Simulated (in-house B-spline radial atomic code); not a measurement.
## Solving the quasi-particle equation for 5f up of Cf5+

Configuration [Rn] 5f7, highest spin, start PBE, empty levels kept to 7200 hartree. Computed with a B-spline radial code for spherical atoms: all electrons, scalar-relativistic (spin-free one-electron X2C), finite nucleus, each spin shell either full or empty, empty states to l = 9 with an (l + 1/2)⁻⁴ tail; G0W0 by contour deformation at full frequency.

Without the two-electron picture change, the correlation of inner shells comes somewhat too large for so heavy an element.

At the mean-field level ε = -67.975 eV the matrix elements are Σx = -56.049 eV, v_xc = -46.113 eV and Σc(ε) = 0.292 eV, and the slope of the correlation self-energy is dΣc/dω = -0.0611. The quasi-particle energy solves E = ε + Σx − v_xc + Σc(E).

Question: What does the linearised equation give?

Answer: Z = 1/(1 − dΣc/dω) = 1/1.0611 = 0.9424. The first-order shift is Σx − v_xc + Σc(ε) = -56.049 − (-46.113) + (0.292) = -9.644 eV, so E ≈ ε + Z × shift = -67.975 + 0.9424 × (-9.644) = -77.064 eV.

Question: How does that compare with the full solution and with static screening?

Answer: Solving the equation at full frequency dependence gives E = -76.965 eV, where Σc = 0.947 eV and the weight is 0.916; the linearised value is off by 99 meV. Leaving Z out would give -77.619 eV. Static COHSEX puts -3.924 eV in place of Σc and gives -81.835 eV, 4.87 eV deeper.

Run time: the calculation behind this took 9.3 s of wall time on one thread of Arm Neoverse N1. The host was shared with other jobs, which can slow a run.
